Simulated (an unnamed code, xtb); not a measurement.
# Isomers of C3HBeZn in order of energy

4 gas-phase structures of C3HBeZn, found in a search over its isomers (lower ones may exist). Each was relaxed with GFN2-xTB:

A. a doublet given by its coordinates
B. `[BeH][C]1=[C][Zn][C]1`, a doublet
C. a doublet given by its coordinates
D. `[BeH][C]1=[C]2[Zn][C]12`, a doublet

C (Å):

```yaml
atoms:
  - { symbol: C, position_ang: [0.5777, 1.6255, -2.2093] }
  - { symbol: C, position_ang: [0.2323, 0.5384, -1.6256] }
  - { symbol: C, position_ang: [-0.4318, -0.4507, -1.0878] }
  - { symbol: Be, position_ang: [-0.8919, 2.2113, -2.4917] }
  - { symbol: Zn, position_ang: [-2.2208, 0.6827, -1.6547] }
  - { symbol: H, position_ang: [-0.0367, -1.3383, -0.6241] }
```

Close contacts (Å): C1–C2 1.28, C1–Be4 1.61, C2–C3 1.31, C3–Zn5 2.19, Be4–Zn5 2.19, C3–H6 1.08.

A (Å):

```xyz
6

C    -0.5053    0.2803   -1.9598
C    -0.0702    1.0990   -1.1032
C     0.6697    1.9243   -0.3886
Be   -1.0104   -0.7850   -3.1071
Zn   -0.4177    2.6440    1.0796
H    -1.4502   -1.6110   -3.9752
```

Close contacts (Å): C1–C2 1.26, C1–Be4 1.65, C2–C3 1.32, C3–Zn5 1.96, Be4–H6 1.28.

Problem. Which do you expect lowest at r2SCAN-D4/def2-SVP, and how would the others follow?

Solution. Calculated order at r2SCAN-D4/def2-SVP: C (0.0), A (6.8), D (28.7), B (57.5) kcal/mol.

Energies above the lowest of each column, in kcal/mol; the last columns are at PBE0-D3(BJ)/def2-SVP geometries and were run for some of them only (a dash: not run or not comparable):

| structure | GFN2-xTB | HF/STO-3G | r2SCAN-D4/def2-SVP | PBE0-D3(BJ)/def2-SVP | CCSD(T)/def2-SVP |
| --- | --- | --- | --- | --- | --- |
| C | 12.5 | 40.4 | 0.0 | 0.0 | 0.0 |
| A | 0.0 | 0.0 | 6.8 | 5.6 | 2.3 |
| D | 26.3 | 55.6 | 28.7 | – | – |
| B | 28.8 | 60.7 | 57.5 | – | – |

CCSD(T)/def2-SVP puts C lowest of those it was run on; GFN2-xTB picks A, HF/STO-3G picks A. Some further structures that were screened fall inside this span and aren't listed. Frequencies (PBE0-D3(BJ)/def2-SVP) were run for A, C alone. Open shells are spin-unrestricted, some with notable spin contamination.

Over these structures GFN2-xTB departs from r2SCAN-D4/def2-SVP by 11.4 kcal/mol on average once a common shift is removed. The r2SCAN-D4/def2-SVP energy: about 2.8 s on a shared host (unnamed code).

Hardware used for the timed runs behind this: 2 threads of Intel Xeon Platinum 8375C (Ice Lake). The machines were shared, and the unnamed code was a development build.
